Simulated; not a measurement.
Reaction (ligand exchange at the Sn–C bond): `C=C[CH2][SnH]([CH3])[O]C` + `OCC(F)(F)F` → `C[O][SnH]([CH3])[O]CC(F)(F)F` + propene

Calculated with an electronic-structure code (gas phase, PBE0-D4/def2-TZVP geometries, no zero-point term in ΔE). CBS: MP2 limit from def2 TZ/QZ plus the TZ coupled-cluster correction, frozen cores. Elements past krypton have def2 core potentials. For Sn outer-core shells are correlated without core-valence functions, which leaves a few kJ/mol of doubt a bond. One conformer a species, not always the lowest.

| species | CCSD(T)/CBS(def2) energy (Eh) |
| --- | --- |
| `C=C[CH2][SnH]([CH3])[O]C` | -486.66968 |
| `OCC(F)(F)F` | -452.45922 |
| `C[O][SnH]([CH3])[O]CC(F)(F)F` | -821.40298 |
| `C=CC` | -117.74610 |

Problem. Work out ΔE.

Solution. ΔE = (-821.40298) + (-117.74610) − (-486.66968) − (-452.45922) = -0.02018 Eh = -12.7 kcal/mol.

Largest T1 diagnostic among the species: 0.013.

At CCSD(T), def2-SVP lies −2.6 kcal/mol from the extrapolated value and def2-TZVPP +0.3 kcal/mol. Leaving LDA and LC-ωPBE aside and taking each functional with its dispersion term where it has one, the values, not all of them listed here, spread over 4.1 kcal/mol, from B97M-V to HSE06-D4. In def2-TZVPP, CCSD(T) changes the Hartree–Fock value by +3.1 kcal/mol (the triples alone add +0.2 kcal/mol) and MP2 changes it by +4.1 kcal/mol.

Wall times of runs on species here (9 to 19 atoms): PBE0-D4/def2-TZVPP single point (4 runs), 0.8 to 2.9 s each on 2 to 6 threads, plus one NVIDIA H100 GPU for 2 of the runs; PBE0-D4/def2-TZVP vibrational analysis (2 runs), 38 to 39 s each on 2 to 4 threads. The processor was AMD EPYC 9R45 (where recorded). Some hosts and some GPUs were shared, so the times are rough. The program was a development build.
